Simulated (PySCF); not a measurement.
Species: C4H10N2OSi2.
SMILES with atom numbers: `[CH3:1][c:2]1[cH:3][n:4][cH:5][n:6]1[SiH2:7][O:8][SiH3:9]`

NICS is the negative of the GIAO shielding at a point without a nucleus: at the ring centre (0) and 1 Å above and below it (1); zz is the component along the ring normal. Level: GIAO PBE0/pcSseg-1 (PySCF, non-relativistic, gas phase) on the PBE0-D3(BJ)/def2-SVP geometry, one conformer.

Ring bond lengths (Å), with Mayer bond orders in brackets: C2–C3 1.374 (1.58), C3–N4 1.369 (1.33), N4–C5 1.303 (1.64), C5–N6 1.377 (1.13), N6–C2 1.390 (1.05).

Q: What do the NICS probes read (ppm)?

A: 
```csv
ring,type,NICS(0),"NICS(1), two faces","NICS(1)zz, two faces",rms pucker (Å),"centre to ring atoms, mean (Å)"
C2–C3–N4–C5–N6,5-membered ring with 2 N; formal bonds all aromatic,-12.1,-11.0 / -11.0,-28.9 / -28.8,0.00,1.16
```

Q: What can be read from them?

A: 
- C2–C3–N4–C5–N6: mean NICS(1)zz -28.9 ppm, shielded. The ring is flat and has no four-coordinate atom; by the NICS criterion it is aromatic.

Q: What does the geometric index give? HOMA = 1 − mean of α(R − Ropt)² over the ring bonds, with Krygowski's 1993 parameters (CC: Ropt 1.388 Å, α 257.7 Å⁻²; CN: Ropt 1.334 Å, α 93.52 Å⁻²).

A: 
- C2–C3–N4–C5–N6: HOMA 0.86; the largest term is that of N6–C2, α(R − Ropt)² = 0.29. The geometric and the magnetic index point the same way.

Q: What is the mean of the two in-plane components of NICS at the second NICS(1) probe listed for ring C2–C3–N4–C5–N6, 1 Å off the ring?

A: The isotropic value is a third of the trace: (3 × -11.0 − (-28.8))/2 = -2.1 ppm.

Q: Give the inner angles of the rings and the Hirshfeld charges of the ring atoms.

A: 
- C2–C3–N4–C5–N6: C2 105.3° (+0.018 e), C3 110.9° (-0.051 e), N4 105.3° (-0.213 e), C5 112.7° (+0.031 e), N6 105.7° (-0.119 e); sum 540.0° against 540° for a flat convex ring.

Q: How shielded are the nuclei of the rings and their hydrogens (means over atoms taken as equivalent)?

A: 
| atoms | environment | σ isotropic (ppm) |
| --- | --- | --- |
| C2 | substituted aromatic carbon | 53.0 |
| C3 | aromatic CH next to a ring nitrogen | 47.8 |
| N4 | pyridine-type nitrogen | -46.0 |
| C5 | aromatic CH next to a ring nitrogen | 43.4 |
| N6 | pyrrole-type nitrogen | 73.0 |
| H on C3 | aromatic hydrogen | 24.24 |
| H on C5 | aromatic hydrogen | 23.98 |

Q: How do the values depend on the level or the medium?

A: 
```tsv
level	NICS(0), C2–C3–N4–C5–N6	mean NICS(1)zz, C2–C3–N4–C5–N6
PBE0/pcSseg-1, gas	-12.1	-28.9
wB97X-D/pcSseg-1, gas	-11.8	-28.7
PBE0/pcSseg-1, IEF-PCM cyclohexane	-12.1	-28.9
```

The geometry is the same throughout; the continuum's cavity takes Bondi-type radii × 1.2.

Shape of the structure used: `[CH3:1][c:2]1[cH:3][n:4][cH:5][n:6]1[SiH2:7][O:8][SiH3:9]`: C5–N6–Si7–O8 -1°.

Wall time of the runs with 19 atoms in the input: PBE0/pcSseg-1 NMR shielding (2 runs), 42 to 55 s each; wB97X-D/pcSseg-1 NMR shielding, 51 s. They ran on one thread of Arm Neoverse V1. The times give a sense of scale, and aren't a controlled comparison. The hosts were shared, so the times are rough.
